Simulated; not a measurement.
Reactions of `[NH2][Zr]([NH2])([F])[Cl]`.

Program: an electronic-structure code. Geometries: PBE0-D4/def2-TZVP. ΔE: electronic, gas phase. CCSD(T)/CBS is the MP2 limit (def2-TZVPP, def2-QZVPP) plus CCSD(T) − MP2 in def2-TZVPP, frozen cores. This one scheme is used for every species. Elements past krypton have def2 core potentials. For I, Zr outer-core shells are correlated without core-valence functions, which leaves a few kJ/mol of doubt a bond. Scalar relativity is left out up to krypton. One conformer a species, not always the lowest.

Task: Order these by ΔE at CCSD(T)/CBS, lowest first. (Best estimate.)
A. `[NH2][Zr]([NH2])([F])[Cl]` + H₂O → `[NH2][Zr]([OH])([F])[Cl]` + NH₃
B. `[NH2][Zr]([NH2])([F])[Cl]` + HCl → `[NH2][Zr]([NH2])([Cl])[Cl]` + H–F
C. `[NH2][Zr]([NH2])([F])[Cl]` + NH₃ → `[NH2][Zr]([NH2])([NH2])[F]` + HCl
D. `[NH2][Zr]([NH2])([F])[Cl]` + `C[N](C)[AlH][NH2]` → `C[N](C)[Zr]([NH2])([F])[Cl]` + `[NH2][AlH][NH2]`
E. `[NH2][Zr]([NH2])([F])[Cl]` + `O[CH2][Zn][I]` → `[NH2][Zr]([F])([Cl])[I]` + `[NH2][Zn][CH2]O`
F. `[NH2][Zr]([NH2])([F])[Cl]` + HCl → `[NH2][Zr]([F])([Cl])[Cl]` + NH₃

Result: F (-23.8 kcal/mol), A (-16.3 kcal/mol), D (-4.4 kcal/mol), B (+1.3 kcal/mol), E (+12.4 kcal/mol), C (+26.1 kcal/mol).

Largest T1 diagnostic: 0.016, for `[NH2][Zr]([OH])([F])[Cl]`.

Wall-clock times of runs on species here (2 to 14 atoms): CCSD(T)/def2-QZVPP single point (5 runs), 0.75 s to 8.8 min each; PBE0-D4/def2-TZVP vibrational analysis (14 runs), 0.8 s to 6.9 min each. They ran on 2 to 4 threads of various AMD EPYC, Arm Neoverse and Intel Xeon processors (where recorded). Some hosts were shared with other jobs. The program was a development build.
